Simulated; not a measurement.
A set of 12 reactions (carbene extrusion), with CCSD(T)/CBS values in kJ/mol:

```
                                                               reaction     ΔE
                               `CS[Si]O` → `[CH2]` (triplet) + `O[Si]S`  433.3
                         `C/C=C/C(C)C` → `C=CC(C)C` + `[CH2]` (triplet)  444.4
                     `C[SiH2][TeH]` → `[CH2]` (triplet) + `[SiH3][TeH]`  482.2
               `C[SiH2]O[SiH2]N` → `[CH2]` (triplet) + `N[SiH2]O[SiH3]`  485.8
                         `C/C=C/C(C)C` → `C/C=C/CC` + `[CH2]` (triplet)  440.1
`[CH3][Ge]([CH3])([OH])[F]` → `[CH2]` (triplet) + `[CH3][GeH]([OH])[F]`  481.3
                                `C[Se]C` → `[CH2]` (triplet) + `C[SeH]`  437.0
                                   `CNBCN` → `NBCN` + `[CH2]` (triplet)  404.1
                           `COCOC(C)=O` → `COCOC=O` + `[CH2]` (triplet)  467.4
                  `[CH3][AlH][Se]C` → `C[Se][AlH2]` + `[CH2]` (triplet)  479.8
                    `C[Si](C)(F)Br` → `C[SiH](F)Br` + `[CH2]` (triplet)  491.4
      `C[O][Sc]([NH2])[OH]` → `[CH2]` (triplet) + `[NH2][Sc]([OH])[OH]`  383.7
```

Calculated with an electronic-structure code (gas phase, PBE0-D4/def2-TZVP geometries, no zero-point term in ΔE). CCSD(T)/CBS is the MP2 limit (def2-TZVPP, def2-QZVPP) plus CCSD(T) − MP2 in def2-TZVPP, frozen cores. Small cases extrapolate CCSD(T) itself. Double bonds are as drawn, so ΔE can hold a change between cis and trans. DFT in def2-TZVPP. B3LYP here is the variant with VWN-RPA as its local correlation; programs differ in this. Triplets are unrestricted, without spin–orbit coupling. def2 core potentials past Kr. For Br, Ge, Sc, Se, Te outer-core shells are correlated without core-valence functions, which leaves a few kJ/mol of doubt a bond. Scalar relativity is left out up to krypton. Each species was taken in one conformer, which may not be the lowest.

Give the mean, mean absolute and largest difference (level minus CCSD(T)/CBS, kJ/mol) for: PBE-D4, r2SCAN-D4, PBE0-D4, B3LYP-D4, ωB97X-V, B2PLYP, PBE, HF/def2-TZVPP, MP2/def2-TZVPP, SCS-MP2/def2-TZVPP, CCSD/def2-TZVPP, CCSD(T)/def2-TZVPP, HF/def2-QZVPP, MP2/def2-QZVPP. (An estimate is asked.)

Computed: 
| level | mean | mean absolute | largest |
| --- | --- | --- | --- |
| PBE-D4 | 6.6 | 6.6 | 11.4 |
| r2SCAN-D4 | -21.2 | 21.2 | -24.9 |
| PBE0-D4 | -2.1 | 2.3 | -5.7 |
| B3LYP-D4 | -7.3 | 7.3 | -11.5 |
| ωB97X-V | 9.9 | 9.9 | 14.2 |
| B2PLYP | -10.1 | 10.1 | -14.5 |
| PBE | 0.0 | 2.9 | 7.0 |
| HF/def2-TZVPP | -150.1 | 150.1 | -155.9 |
| MP2/def2-TZVPP | 2.2 | 2.6 | 4.5 |
| SCS-MP2/def2-TZVPP | 1.4 | 1.9 | 4.1 |
| CCSD/def2-TZVPP | -23.3 | 23.3 | -25.6 |
| CCSD(T)/def2-TZVPP | -11.6 | 11.6 | -13.5 |
| HF/def2-QZVPP | -150.0 | 150.0 | -155.9 |
| MP2/def2-QZVPP | 9.0 | 9.0 | 11.6 |

The largest T1 diagnostic in the set is 0.016, for `[NH2][Sc]([OH])[OH]` (customary mark 0.02).

CCSD(T)/CBS is a level of theory with its own doubt, and the functionals carry their triple-zeta basis error, so these figures describe this set and don't rank the functionals.

Wall-clock times of runs on species here (3 to 18 atoms): PBE-D4/def2-TZVPP single point (24 runs), 0.5 to 9 s each on 2 to 4 threads, plus one NVIDIA H100 GPU for 3 of the runs; B3LYP-D4/def2-TZVPP single point (24 runs), 0.66 to 12 s each on 2 to 4 threads, plus one NVIDIA H100 GPU for 3 of the runs; wB97X-V/def2-TZVPP single point (24 runs), 0.96 to 16 s each on 2 to 4 threads, plus one NVIDIA H100 GPU for 3 of the runs; MP2/def2-QZVPP single point (20 runs), 4.8 to 46 s each on 2 to 4 threads, plus one NVIDIA H100 GPU for 5 of the runs; PBE0-D4/def2-TZVP relaxation (24 runs), 2.4 s to 2.2 min each on 2 to 4 threads, plus one NVIDIA H100 GPU for 5 of the runs; PBE0-D4/def2-TZVP vibrational analysis (17 runs), 1.9 s to 3.2 min each on 2 to 4 threads, plus one NVIDIA H100 GPU for 2 of the runs. They ran on various AMD EPYC, Arm Neoverse and Intel Xeon processors (where recorded). Some hosts and some GPUs were shared, and the program was a development build.
